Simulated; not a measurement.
Reactions of CH5GeNO (`[NH2][GeH]1[CH2][O]1`).

Isolated molecules relaxed with PBE0-D4/def2-TZVP; ΔE leaves out vibrations. CBS: MP2 limit from def2 TZ/QZ plus the TZ coupled-cluster correction, frozen cores. This one scheme is used for every species, atoms too. For atomizations the MP2-based limit and the directly extrapolated one differ by several kJ/mol either way, and by 10 to 25 for some Ge, Se and Sn compounds, so smaller differences from it don't rank the levels. Open shells (•) are unrestricted, without spin–orbit coupling. Spin–orbit coupling would lower the free atoms: a little for C, O; clearly for Ge. Elements past krypton have def2 core potentials. Bonds to Ge, Sn are less sure, by a few kJ/mol each and by 10 to 20 or more in all where they break to atoms, as the def2 sets lack core-valence functions. Scalar relativity is left out up to krypton. Each species was taken in one conformer, which may not be the lowest.

**Question.** Order these by ΔE at CCSD(T)/CBS, lowest first. (Estimate.)
A. `[NH2][GeH]1[CH2][O]1` → `N=[C](O)[GeH3]`
B. `[NH2][GeH]1[CH2][O]1` → `O[CH]1[NH][GeH2]1`
C. `[NH2][GeH]1[CH2][O]1` + `[SnH4]` → `[SnH3][GeH]1[CH2][O]1` + NH₃
D. `[NH2][GeH]1[CH2][O]1` + `C[Si](O)([SiH3])S` → `[SiH3][GeH]1[CH2][O]1` + `C[Si](N)(O)S`
E. `[NH2][GeH]1[CH2][O]1` → C• + Ge• + 5 H• + N• + O•
F. `[NH2][GeH]1[CH2][O]1` + `C=N` → `C=[N][GeH]1[CH2][O]1` + NH₃
G. `[NH2][GeH]1[CH2][O]1` + H–F → `[F][GeH]1[CH2][O]1` + NH₃

**Answer.** D (-83.5 kJ/mol), C (-51.3 kJ/mol), G (-36.2 kJ/mol), A (-14.5 kJ/mol), F (+2.5 kJ/mol), B (+116.2 kJ/mol), E (+3066.6 kJ/mol).

Largest T1 diagnostic: 0.015, for `C=[N][GeH]1[CH2][O]1`.

Wall times of runs on species here (2 to 13 atoms): PBE0-D4/def2-TZVP relaxation (13 runs), 0.76 to 60 s each; PBE0-D4/def2-TZVP vibrational analysis (8 runs), 1.2 s to 2.5 min each. They ran on 2 to 4 threads of various AMD EPYC, Arm Neoverse and Intel Xeon processors (where recorded). Some hosts were shared, and the program was a development build.
